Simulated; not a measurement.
All-electron atom: Db III in [Rn] 5f14 6d2 7s1. All-electron calculation, scalar-relativistic Kohn-Sham, BLYP, spin-unpolarised, spherical densities, point nucleus. Program: a radial shooting solver on a logarithmic mesh with Libxc functionals.

Radial electron density D(r) = 4 pi r^2 rho(r):

```
   r/bohr * D(r) (the largest magnitude, 214, reaches the edge; | marks zero)
0.0006531 |       *
0.0007603 |        *
0.0008922 |          *
 0.001039 |            *
 0.001219 |              *
 0.001419 |                *
 0.001665 |                   *
 0.001939 |                      *
 0.002275 |                         *
 0.002648 |                             *
 0.003108 |                                *
 0.003618 |                                   *
 0.004212 |                                     *
 0.004943 |                                       *
 0.005754 |                                        *
 0.006753 |                                        *
 0.007861 |                                       *
 0.009226 |                                      *
  0.01074 |                                    *
   0.0126 |                                  *
  0.01467 |                                  *
  0.01722 |                                    *
  0.02004 |                                        *
  0.02352 |                                             *
  0.02738 |                                                   *
  0.03188 |                                                      *
  0.03741 |                                                      *
  0.04355 |                                                   *
  0.05111 |                                              *
   0.0595 |                                           *
  0.06982 |                                             *
  0.08129 |                                                 *
  0.09539 |                                                      *
    0.111 |                                                    *
   0.1303 |                                            *
   0.1517 |                                     *
   0.1766 |                                   *
   0.2073 |                                       *
   0.2413 |                                         *
   0.2831 |                                   *
   0.3296 |                          *
   0.3868 |                 *
   0.4503 |               *
   0.5285 |               *
   0.6152 |              *
    0.722 |            *
   0.8405 |         *
   0.9863 |      *
    1.148 |    *
    1.337 |   *
    1.569 | *
    1.826 |*
    2.143 |*
    2.495 *
    2.928 *
    3.408 *
        4 *
    4.656 *
    5.464 *
    6.361 *
    7.465 *
```

D(r) has 5 maxima, at r = 0.00628, 0.0345, 0.0993, 0.236, 0.546 bohr, and minima at 0.0138, 0.0614, 0.171, 0.465 bohr, inside which lie 1.79, 10.66, 30.33, 63.04 electrons.

Time and hardware: the calculation behind this needed 0.28 s of wall time on one thread (processor not recorded).
